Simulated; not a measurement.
Reactions of CH8O3Si2, SMILES `CO[SiH](O)O[SiH3]`.

Computed with an electronic-structure code on PBE0-D4/def2-TZVP structures; ΔE is electronic, products minus reactants. CBS: MP2 limit from def2 TZ/QZ plus the TZ coupled-cluster correction, frozen cores. This one scheme is used for every species. DFT in def2-TZVPP. For Br, Ge, Mg, Sc outer-core shells are correlated without core-valence functions, which leaves a few kJ/mol of doubt a bond. Scalar relativity is left out up to krypton. One conformer a species, not always the lowest.

```tsv
reaction	MP2/CBS(def2) (eV)	r2SCAN-D4 (eV)	ωB97X-V (eV)	CCSD/CBS(def2) (eV)
`CO[SiH](O)O[SiH3]` + `[OH][Al]([OH])[O][SiH3]` → `[OH][Al]([O][SiH3])[O][SiH3]` + `CO[SiH](O)O`	-0.04	-0.05	-0.05	-0.04
`CO[SiH](O)O[SiH3]` + `[MgH][Br]` → `O[SiH](Br)O[SiH3]` + `C[O][MgH]`	0.98	1.09	1.11	1.07
`CO[SiH](O)O[SiH3]` + `[NH2][Sc]([OH])[Cl]` → `CO[SiH](Cl)O[SiH3]` + `[NH2][Sc]([OH])[OH]`	0.54	0.64	0.60	0.60
`CO[SiH](O)O[SiH3]` + `O[SiH](Cl)[GeH3]` → `CO[Si@@H](O)[Si@@H](O)Cl` + `[SiH3][O][GeH3]`	1.41	1.40	1.30	1.41
`CO[SiH](O)O[SiH3]` + `[SiH3]CS` → `CO[SiH](O)[SiH3]` + `[SiH3]OCS`	2.54	2.31	2.28	2.45
```

Q: Give the CCSD(T)/CBS values in the same order. (Best estimate.)

A: Computed: -0.04, 1.04, 0.58, 1.39, 2.41 eV.

Largest T1 diagnostic: 0.016, for `[NH2][Sc]([OH])[OH]`.

Wall times of runs on species here: PBE0-D4/def2-TZVP vibrational analysis (11 runs), 14 s to 4.1 min each. They ran on 2 to 8 threads of various AMD EPYC, Arm Neoverse and Intel Xeon processors (where recorded). Some shared hosts; development build.
